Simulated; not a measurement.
Trend from Tl3+ to U3+: ionisation energy by Delta-SCF between NIST ground configurations, and size. All-electron calculation, scalar-relativistic Kohn-Sham, r2SCAN, spin-polarised, spherical densities, finite nucleus; open shells are filled with parallel spins first (spin-orbit coupling, left out, can overturn this in heavy ions); meta-GGA in the generalised Kohn-Sham scheme; Fermi nuclear charge, rms radius of each element as measured or else 0.836 A^(1/3) + 0.57 fm. Program: a radial shooting solver on a logarithmic mesh with Libxc functionals.

species,configuration,configuration of the ion,IE (eV),NIST (eV),kind,-e(HOMO) (eV),outermost,<r> outermost (bohr)
Tl3+,[Xe] 4f14 5d10,[Xe] 4f14 5d9,51.925,51.14,exp.,44.696 (5d),5d,1.33
Pb3+,[Xe] 4f14 5d10 6s1,[Xe] 4f14 5d10,42.693,42.333,exp.,38.207 (6s),6s,2.08
Bi3+,[Hg],[Xe] 4f14 5d10 6s1,44.807,45.4,exp.,40.164 (6s),6s,2.01
Po3+,[Hg] 6p1,[Hg],34.647,36,theory,30.525 (6p),6p,2.35
At3+,[Hg] 6p2,[Hg] 6p1,38.015,39.650,semi-emp.,33.467 (6p),6p,2.24
Rn3+,[Hg] 6p3,[Hg] 6p2,41.034,37,theory,36.183 (6p),6p,2.15
Fr3+,[Hg] 6p4,[Hg] 6p3,40.316,39,theory,35.792 (6p),6p,2.07
Ra3+,[Hg] 6p5,[Hg] 6p4,43.821,41,theory,38.877 (6p),6p,1.99
Ac3+,[Rn],[Hg] 6p5,46.975,45,semi-emp.,41.723 (6p),6p,1.92
Th3+,[Rn] 5f1,[Rn],28.790,28.65,exp.,22.400 (5f),6p,1.87
Pa3+,[Rn] 5f2,[Rn] 5f1,31.005,30.9,semi-emp.,24.380 (5f),6p,1.83
U3+,[Rn] 5f3,[Rn] 5f2,33.048,37,exp.,26.198 (5f),6p,1.79

Reference values: NIST Atomic Spectra Database (exp. = measured, semi-emp. = semi-empirical, theory = theoretical value adopted there). Open shells are spherical and high-spin; term and fine-structure splittings are not resolved. Spin-orbit splitting is averaged out at the scalar-relativistic level.

Timing: 24 timed runs behind this needed 0.29 to 0.38 s of wall time each (median 0.34 s), on one thread (processor not recorded).
